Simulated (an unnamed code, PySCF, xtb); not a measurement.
Energy difference 2 R1 + 2 R2 + 3 R3 → 6 P1 + P2, each structure at its B3LYP-D3(BJ)/def2-SVP stationary point, reached from a drawn start (curvature not checked).
P1: H2 (SMILES [H][H]), charge 0, multiplicity 1.
R1: H2O (SMILES O), charge 0, multiplicity 1.
R2, HCl (SMILES Cl) (charge 0, multiplicity 1):
```xyz
2

Cl     0.000     0.000     0.645
H      0.000     0.000    -0.645
```
R3, SiH4 (SMILES [SiH4]) (charge 0, multiplicity 1):
```json
[
 {"atom": "Si", "x (Å)": "0.0000", "y (Å)": "0.0000", "z (Å)": "0.0000"},
 {"atom": "H", "x (Å)": "0.8605", "y (Å)": "0.8605", "z (Å)": "0.8605"},
 {"atom": "H", "x (Å)": "-0.8605", "y (Å)": "-0.8605", "z (Å)": "0.8605"},
 {"atom": "H", "x (Å)": "-0.8605", "y (Å)": "0.8605", "z (Å)": "-0.8605"},
 {"atom": "H", "x (Å)": "0.8605", "y (Å)": "-0.8605", "z (Å)": "-0.8605"}
]
```
P2, Cl2H6O2Si3 (SMILES [SiH3]O[Si](Cl)(Cl)O[SiH3]) (charge 0, multiplicity 1):
```xyz
13

Si     0.022     1.190     0.259
O     -1.499     0.753     0.633
Si    -2.523    -0.571     0.561
O      0.807    -0.078    -0.406
Si     2.340    -0.626    -0.804
Cl     1.014     1.789     1.958
Cl    -0.015     2.756    -1.068
H     -2.736    -0.967    -0.858
H     -3.812    -0.167     1.179
H     -1.928    -1.709     1.314
H      2.200    -1.552    -1.957
H      2.923    -1.346     0.360
H      3.205     0.528    -1.172
```

```csv
level,reaction energy (kcal/mol),"minus MP2/CBS(cc-pV(T+d)Z, cc-pV(Q+d)Z) + ΔCCSD(T)/cc-pV(T+d)Z"
GFN1-xTB,-147.12,-29.37
GFN2-xTB,-91.21,26.55
HF/cc-pV(D+d)Z,-83.75,34.00
HF/cc-pV(T+d)Z,-106.42,11.33
SVWN5/def2-TZVPP,-108.07,9.68
PBE-D3(BJ)/def2-TZVPP,-108.49,9.26
PBE-D4/def2-TZVPP,-110.40,7.35
BLYP/def2-TZVPP,-104.96,12.80
r2SCAN-D4/def2-TZVPP,-121.69,-3.94
B3LYP-D3(BJ)/def2-TZVPP,-116.81,0.94
B3LYP-D4/def2-TZVPP,-118.15,-0.40
PBE0-D3(BJ)/def2-TZVPP,-108.73,9.02
M06-2X/def2-TZVPP,-128.98,-11.22
wB97X-V/def2-TZVPP,-114.41,3.34
MP2/cc-pV(D+d)Z,-104.52,13.23
MP2/cc-pV(T+d)Z,-127.06,-9.30
SCS-MP2/cc-pV(D+d)Z,-99.87,17.88
SCS-MP2/cc-pV(Q+d)Z,-122.56,-4.81
CCSD(T)/cc-pV(T+d)Z,-115.72,2.03
"MP2/CBS(cc-pV(T+d)Z, cc-pV(Q+d)Z) + ΔCCSD(T)/cc-pV(T+d)Z",-117.75,0.00
```

 The comparison column counts from a level with limits of its own.

P less R. No zero-point or thermal terms. One arrangement of each flexible species, with no search for the lowest.

Frozen-core correlation throughout. CBS: X⁻³ extrapolation of the correlation energy, Hartree–Fock from the larger set.

Codes used: unnamed code; PySCF for M06-2X and the D3/D4 terms; xtb for the GFN methods. No computed number here is a measurement.
